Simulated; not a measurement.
Results of a calculation; reference values are marked as such.
All-electron atom: Nd III in [Xe] 4f3 5f1 (not the ground configuration).

Level of theory: scalar-relativistic Kohn-Sham, exchange-only LDA, spin-polarised, spherical densities, finite nucleus; open shells are filled with parallel spins first (spin-orbit coupling, left out, can overturn this in heavy ions); Fermi nuclear charge, rms radius 4.9123 fm (a radial shooting solver on a logarithmic mesh with Libxc functionals).

Energy parts (hartree):
part                   energy
total              -9609.7231
kinetic            10228.8651
electron-nucleus  -23303.9505
Hartree             3673.9547
exchange            -208.5923

Orbitals (lengths in bohr, moments of r in powers of bohr; r(max) is where P^2 peaks):
| orbital | occ. | eigenvalue (hartree) | <r> | <1/r> | r(max) | <r^4> |
|---|---|---|---|---|---|---|
| 1s down | 1 | -1594.042 | 0.02365 | 65.98 | 0.01511 | 1.530e-06 |
| 1s up | 1 | -1594.042 | 0.02365 | 65.98 | 0.01511 | 1.530e-06 |
| 2s up | 1 | -258.5795 | 0.1011 | 15.24 | 0.08558 | 0.0002494 |
| 2s down | 1 | -258.5785 | 0.1011 | 15.24 | 0.08558 | 0.0002494 |
| 2p up | 3 | -231.3721 | 0.08883 | 14.38 | 0.06894 | 0.0001834 |
| 2p down | 3 | -231.3715 | 0.08883 | 14.38 | 0.06894 | 0.0001834 |
| 3s up | 1 | -56.79280 | 0.2668 | 5.552 | 0.2441 | 0.009987 |
| 3s down | 1 | -56.75573 | 0.2667 | 5.555 | 0.2440 | 0.009970 |
| 3p up | 3 | -48.20949 | 0.2648 | 5.249 | 0.2390 | 0.01042 |
| 3p down | 3 | -48.17274 | 0.2647 | 5.252 | 0.2389 | 0.01040 |
| 3d up | 5 | -36.25857 | 0.2420 | 4.984 | 0.1960 | 0.008520 |
| 3d down | 5 | -36.22972 | 0.2418 | 4.986 | 0.1960 | 0.008492 |
| 4s up | 1 | -12.01233 | 0.6069 | 2.332 | 0.5650 | 0.2515 |
| 4s down | 1 | -11.91606 | 0.6068 | 2.333 | 0.5648 | 0.2513 |
| 4p up | 3 | -9.19385 | 0.6423 | 2.149 | 0.5896 | 0.3292 |
| 4p down | 3 | -9.09728 | 0.6422 | 2.150 | 0.5893 | 0.3293 |
| 4d up | 5 | -5.18256 | 0.7040 | 1.882 | 0.6176 | 0.5369 |
| 4d down | 5 | -5.08635 | 0.7043 | 1.882 | 0.6172 | 0.5396 |
| 5s up | 1 | -2.25761 | 1.433 | 0.9273 | 1.299 | 7.749 |
| 5s down | 1 | -2.19839 | 1.444 | 0.9185 | 1.306 | 7.995 |
| 5p up | 3 | -1.54178 | 1.647 | 0.7958 | 1.459 | 14.16 |
| 5p down | 3 | -1.49411 | 1.662 | 0.7865 | 1.471 | 14.59 |
| 4f up | 3 | -0.91857 | 0.9712 | 1.342 | 0.6507 | 3.725 |
| 4f down | 0 | -0.83210 | 0.9917 | 1.325 | 0.6518 | 4.199 |
| 5d up | 0 | -0.67322 | 2.353 | 0.5474 | 1.948 | 68.01 |
| 5d down | 0 | -0.63782 | 2.331 | 0.5485 | 1.965 | 62.58 |
| 6s up | 0 | -0.61066 | 3.471 | 0.3679 | 3.153 | 258.8 |
| 6s down | 0 | -0.55911 | 3.363 | 0.3826 | 3.094 | 227.8 |
| 5f up | 1 | -0.22388 | 5.715 | 0.2119 | 5.135 | 2015 |
| 5f down | 0 | -0.15544 | 6.150 | 0.2073 | 5.025 | 3290 |

The highest occupied level is 5f up at -6.092 eV. The configuration is held as typed, so some empty levels lie below it. Spin moment in Bohr magnetons: 4. The spin density at the nucleus is -0.564 e/bohr^3 (1s 0.012, 2s -0.367, 3s -4.972, 4s -0.516, 5s 5.278). The electron density at the nucleus is 4.704e+05 e/bohr^3 (large components only). Summed over all electrons, <r^2> = 74.33 bohr^2, which gives a Langevin (diamagnetic) susceptibility term of -58.9 x 10^-6 cm^3/mol. The density falls to 0.001 e/bohr^3 at r = 3.99 bohr.

The run behind this took 0.31 s of wall time on one thread of Arm Neoverse N1. The host was shared with other jobs, which can slow a run.
